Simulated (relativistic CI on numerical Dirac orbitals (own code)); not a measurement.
**One change at a time: Cf73+**

Base calculation: Dirac-Coulomb-Breit CI, KLI orbitals optimised for each configuration, QED by a radiative potential, unscaled Slater integrals.

Configuration list (outside the closed core [Ne]): 3s²3p⁶3d⁷, 3s²3p⁵3d⁸, 3s²3p⁴3d⁹, 3s3p⁶3d⁸, 3p⁶3d⁹, 3s3p⁵3d⁹, 3s²3p⁶3d⁶4s, 3s²3p⁶3d⁶4p, 3s²3p⁴3d⁸4s, 3s²3p⁶3d⁶4d, 3s²3p⁵3d⁷4s, 3s²3p⁴3d⁸4p, 3s²3p⁶3d⁶4f, 3s²3p⁵3d⁷4p, 3s²3p⁶3d⁵4s², 3s3p⁶3d⁷4s. Levels of other configurations are missing.

The lowest level and the first level of each name with at least 55 % of one term (blank where a level has no safe partner in the second run):

| Level | Base (eV) | Shift (eV) |
| --- | --- | --- |
| 3s²3p⁶3d⁷ ⁴F9/2 | 0.00 | 0.00 |
| 3s²3p⁶3d⁷ ⁴F7/2 | 257.55 | 0.00 |
| 3s²3p⁶3d⁷ ²H11/2 | 276.84 | 0.00 |
| 3s²3p⁶3d⁷ ²F7/2 | 289.62 | 0.00 |
| 3s²3p⁶3d⁷ ²F5/2 | 294.86 | 0.00 |
| 3s²3p⁶3d⁷ ²D3/2 | 323.24 | 0.00 |
| 3s²3p⁶3d⁷ ⁴F5/2 | 524.39 | 0.00 |
| 3s²3p⁶3d⁷ ²H9/2 | 535.69 | 0.00 |
| 3s²3p⁵3d⁸ ⁴G°11/2 | 759.75 | +0.40 |
| 3s²3p⁵3d⁸ ²D°5/2 | 777.25 | +0.40 |
| 3s²3p⁵3d⁸ ⁴F°9/2 | 786.72 | +0.40 |
| 3s²3p⁵3d⁸ ²P°1/2 | 805.61 | +0.40 |
| 3s²3p⁵3d⁸ ²P°3/2 | 827.67 | +0.40 |
| 3s²3p⁵3d⁸ ⁴G°9/2 | 1027.89 | +0.40 |
| 3s²3p⁵3d⁸ ²H°11/2 | 1055.75 | +0.40 |
| 3s²3p⁵3d⁸ ²G°9/2 | 1085.34 | +0.40 |
| 3s²3p⁵3d⁸ ²F°5/2 | 1104.32 | +0.40 |
| 3s²3p⁵3d⁸ ⁴D°1/2 | 1327.64 | +0.40 |
| 3s²3p⁴3d⁹ ⁴F9/2 | 1573.99 | +0.75 |
| 3s²3p⁴3d⁹ ²P1/2 | 1588.99 | +0.75 |
| 3s²3p⁴3d⁹ ²D5/2 | 1616.16 | +0.75 |
| 3s²3p⁴3d⁹ ⁴P1/2 | 1867.40 | +0.75 |

At this charge energies of transitions that change n are usually good to better than 1 %, and those within a shell (Δn = 0) to a few per cent.

(1) One thing was changed in a second run, which moved the levels as shown. Which?
A. configuration mixing switched off
B. only the first 3 configurations
C. P86 correlation estimate
D. QED terms removed
E. Breit term removed
F. one mean potential for all configurations

Results:

(1) C. P86 correlation estimate. A correlation estimate moves all levels of a configuration together before mixing; mixed levels move by a weighted share.

LS names give the leading component of a level, which can be under half, so a name can repeat, a term be missing and a line seem to break the LS rules.

Cost: two timed runs behind this needed 1 s of wall time each, on one thread (processor not recorded).
